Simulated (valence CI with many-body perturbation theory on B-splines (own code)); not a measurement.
**From CI to CI+MBPT in Og45+**

Computed by configuration interaction combined with many-body perturbation theory (CI+MBPT): five valence electrons over a frozen Dirac-Fock core [Xe] 4f14, radial functions for each j: 7 s, 7 p, 8 d, 6 f, 4 g, 1 h, with the one-electron correlation potential Σ1 (screened to all orders), the two-electron term Σ2, the three-electron term Σ3, Breit, model QED; selected single and double excitations, second order for the rest (own B-spline code, finite nucleus).

No measured spectrum was set against this ion. As an estimate, large intervals hold to a few tenths of a per cent, small ones and those within an open d or f shell to about a per cent. The list stops below the first excitations out of the core. Only levels of the ground parity were solved; by the run's estimate the other parity begins above the list, which can be wrong where configurations are misplaced. The start configuration was taken from a lighter ion of the sequence.

Each rung adds one term. CI alone is the Dirac-Coulomb CI over the frozen core; QED comes last and gives the full result, which names the levels. Energies are above (5d3/2^4 5d5/2) J=5/2 on the same rung, in eV.

Levels are named by their leading jj configuration (3d3/2^4 stands for four electrons in 3d with j = 3/2), which in mixed levels can hold well under half, so a name can repeat and another be missing. Letters in brackets count levels of one name in rising energy.

```csv
Level,CI alone,Σ1,Σ2,Σ3,Breit,QED,Full
(5d3/2^3 5d5/2^2) J=5/2 [a],49.53,+0.355,+0.325,+0.054,-0.666,+0.103,49.71
(5d3/2^3 5d5/2^2) J=7/2 [a],53.83,+0.355,+0.150,-0.022,-0.709,+0.103,53.71
(5d3/2^3 5d5/2^2) J=3/2 [a],54.24,+0.354,+0.295,-0.036,-0.648,+0.103,54.31
(5d3/2^3 5d5/2^2) J=11/2,55.11,+0.357,-0.028,-0.006,-0.788,+0.103,54.75
(5d3/2^3 5d5/2^2) J=9/2,56.73,+0.358,-0.006,-0.046,-0.749,+0.103,56.39
(5d3/2^3 5d5/2^2) J=5/2 [b],57.88,+0.358,+0.121,-0.083,-0.703,+0.104,57.67
(5d3/2^3 5d5/2^2) J=7/2 [b],59.43,+0.358,+0.005,-0.113,-0.720,+0.103,59.07
(5d3/2^3 5d5/2^2) J=1/2,59.45,+0.361,+0.156,-0.111,-0.669,+0.105,59.29
(5d3/2^3 5d5/2^2) J=3/2 [b],65.82,+0.361,+0.235,-0.205,-0.644,+0.105,65.67
(5d3/2^2 5d5/2^3) J=5/2 [a],102.65,+0.707,+0.661,+0.019,-1.330,+0.206,102.92
(5d3/2^2 5d5/2^3) J=7/2 [a],106.29,+0.710,+0.460,-0.037,-1.378,+0.207,106.25
(5d3/2^2 5d5/2^3) J=11/2,107.18,+0.711,+0.288,-0.012,-1.458,+0.207,106.92
(5d3/2^2 5d5/2^3) J=9/2 [a],107.53,+0.710,+0.366,-0.047,-1.421,+0.207,107.35
(5d3/2^2 5d5/2^3) J=1/2 [a],108.54,+0.710,+0.534,-0.087,-1.314,+0.207,108.59
(5d3/2^2 5d5/2^3) J=13/2,109.67,+0.713,+0.141,-0.037,-1.526,+0.207,109.17
(5d3/2^2 5d5/2^3) J=3/2 [a],109.20,+0.708,+0.763,-0.103,-1.320,+0.207,109.45
(5d3/2^2 5d5/2^3) J=5/2 [b],109.75,+0.710,+0.491,-0.105,-1.369,+0.207,109.68
(5d3/2^2 5d5/2^3) J=9/2 [b],112.10,+0.710,+0.488,-0.108,-1.408,+0.207,111.99
(5d3/2^2 5d5/2^3) J=7/2 [b],112.95,+0.712,+0.341,-0.157,-1.421,+0.207,112.63
(5d3/2^2 5d5/2^3) J=5/2 [c],113.01,+0.710,+0.588,-0.157,-1.338,+0.207,113.02
(5d3/2^2 5d5/2^3) J=3/2 [b],113.28,+0.710,+0.406,-0.208,-1.364,+0.207,113.03
(5d3/2^2 5d5/2^3) J=1/2 [b],115.29,+0.710,+0.585,-0.233,-1.321,+0.207,115.24
(5d3/2^2 5d5/2^3) J=7/2 [c],115.90,+0.711,+0.485,-0.212,-1.394,+0.207,115.70
(5d3/2^2 5d5/2^3) J=9/2 [c],119.13,+0.713,+0.231,-0.221,-1.407,+0.207,118.66
(5d3/2^2 5d5/2^3) J=3/2 [c],123.69,+0.713,+0.223,-0.327,-1.317,+0.207,123.19
(5d3/2^2 5d5/2^3) J=5/2 [d],125.49,+0.714,+0.322,-0.341,-1.333,+0.207,125.06
```

The middle columns are the shifts that each term adds.

Problem. How does the ionisation energy move along the ladder, and which term matters most?

Solution. CI alone 1774.7, + Σ1 1777.1, + Σ2 1779.9, + Σ3 1779.8, + Breit 1778.8, + QED 1778.9 eV. The largest step is Σ2, 2.8 eV.

Timing: the run behind this took 4.6 min of wall time on one thread of Arm Neoverse V1. The host was shared, so the time is rough.
